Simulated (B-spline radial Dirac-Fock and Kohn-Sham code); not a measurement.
# Pu⁷⁺: input and output of one calculation

ΔSCF core binding energies without Breit or QED terms, calculated with a radial finite-basis atomic code.

Input (task.json):

```json
{"items": [{"Z": 94, "q": 7, "cfg": [[1, 0, 2], [2, 0, 2], [2, 1, 6], [3, 0, 2], [3, 1, 6], [3, 2, 10], [4, 0, 2], [4, 1, 6], [4, 2, 10], [4, 3, 14], [5, 0, 2], [5, 1, 6], [5, 2, 10], [5, 3, 3], [6, 0, 2], [6, 1, 4]], "A": 244, "rrms": 5.8948, "do": "settings", "holes": ["K", "L3", "M5"],
  "settings": [{"rel": "dirac", "method": "pbe,pbe", "nuc": "fermi", "radius_factor": 1.0, "rmax": 45.0, "h": 0.3, "order": 8, "points": 10, "c_factor": 0.9, "maxit": 60, "damp": 0.5, "ndamp": 3, "tol": 0.0001}]}]}
```

Command: `python xray2_run.py task.json out`

Ground-state iterations:

```
iter   energy (Ha)        error
   1   -30549.56863654  4.87e+00
   2   -30562.42038180  5.76e-01
   3   -30565.86914254  1.57e-01
   4   -30566.12367729  6.28e-02
   5   -30566.14534783  1.94e-02
   6   -30566.14960806  3.78e-03
   7   -30566.14972554  1.34e-03
   8   -30566.14975004  2.24e-05
   9   -30566.14975005  6.00e-07
```

The ground state converged in 9 iterations, with total energy -30566.14975 Ha, virial ratio 1.74598 and highest orbital energy -86.02 eV. ΔSCF binding energies: K (1s) 128666.3 eV, L3 (2p3/2) 18188.6 eV, M5 (3d5/2) 3827.2 eV.
